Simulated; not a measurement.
`Cc1ccc(N)cc1` + H–F → `Cc1ccc(F)cc1` + NH₃  (substitution at a C–N bond)

Calculated with an electronic-structure code (gas phase, PBE0-D4/def2-TZVP geometries, no zero-point term in ΔE). CBS: MP2 limit from def2 TZ/QZ plus the TZ coupled-cluster correction, frozen cores. This one scheme is used for every species. DFT in def2-TZVPP. One conformer a species, not always the lowest.

`Cc1ccc(N)cc1`:

Cartesian coordinates in Å:
```
C -0.512 1.409 2.251
C -0.229 0.628 1.004
C -0.275 1.226 -0.251
C 0.014 0.519 -1.405
C 0.362 -0.830 -1.344
N 0.707 -1.532 -2.492
C 0.406 -1.439 -0.091
C 0.114 -0.719 1.054
H -0.931 0.772 3.033
H -1.220 2.219 2.062
H 0.400 1.863 2.655
H -0.548 2.274 -0.332
H -0.030 1.017 -2.369
H 0.322 -1.164 -3.347
H 0.596 -2.531 -2.429
H 0.672 -2.489 -0.015
H 0.153 -1.222 2.015
```

H–F:

Z-matrix (Å, degrees):
```
F
H 1 0.920
```

`Cc1ccc(F)cc1`:

```xyz
15

C    -1.675    1.058    1.032
C    -0.545    0.346    0.354
C     0.590    1.035   -0.064
C     1.629    0.392   -0.718
C     1.523   -0.964   -0.953
F     2.524   -1.597   -1.582
C     0.418   -1.686   -0.552
C    -0.608   -1.022    0.101
H    -2.407    1.420    0.303
H    -1.319    1.924    1.594
H    -2.203    0.399    1.723
H     0.666    2.101    0.128
H     2.514    0.926   -1.042
H     0.372   -2.750   -0.747
H    -1.479   -1.583    0.423
```

NH₃:

```xyz
4

N    -0.190   -0.135   -0.158
H     0.715   -0.098   -0.610
H    -0.468    0.821    0.029
H    -0.057   -0.587    0.738
```

CCSD(T)/CBS gives +26.8 kJ/mol.

Q: Another level gave +20.7 kJ/mol. Which?
A. BLYP/def2-TZVPP
B. PBE0/def2-TZVPP
C. revPBE-D4/def2-TZVPP
D. revPBE/def2-TZVPP

A: B. PBE0 20.7, revPBE 14.4, BLYP 8.4, revPBE-D4 27.4 kJ/mol.

Largest T1 diagnostic among the species: 0.011.

Leaving LDA and LC-ωPBE aside and taking each functional with its dispersion term where it has one, the values, not all of them listed here, spread over 16.4 kJ/mol, from B97M-V to revPBE-D4. LDA lies +9.3 kJ/mol from PBE without D4. The D4 term adds +7.1 kJ/mol with B3LYP and +4.0 kJ/mol with PBE0; it sums over pairs of atoms, weighted by their polarisabilities, and B3LYP, whose exchange is more repulsive, gets the larger term.

B3LYP here is the variant with VWN-RPA as its local correlation; programs differ in this.

CCSD(T)/CBS has its own doubt, a few kJ/mol and more with outer-core shells, so smaller differences from it don't rank the levels.

Wall times of runs on species here (2 to 17 atoms): PBE-D4/def2-TZVPP single point (4 runs), 0.2 to 6 s each on 2 threads, plus one NVIDIA H100 GPU for 2 of the runs; revPBE-D4/def2-TZVPP single point (4 runs), 0.15 to 7 s each on 2 threads, plus one NVIDIA H100 GPU for 2 of the runs; CCSD(T)/def2-TZVPP single point (4 runs), 0.25 to 29 s each on 2 threads, plus one NVIDIA H100 GPU for 2 of the runs; LC-wPBE/def2-TZVPP single point (3 runs), 0.75 to 10 s each on 2 threads, plus one NVIDIA H100 GPU for 2 of the runs. The processor was AMD EPYC 7R13 (where recorded). Some hosts and some GPUs were shared, and the program was a development build.
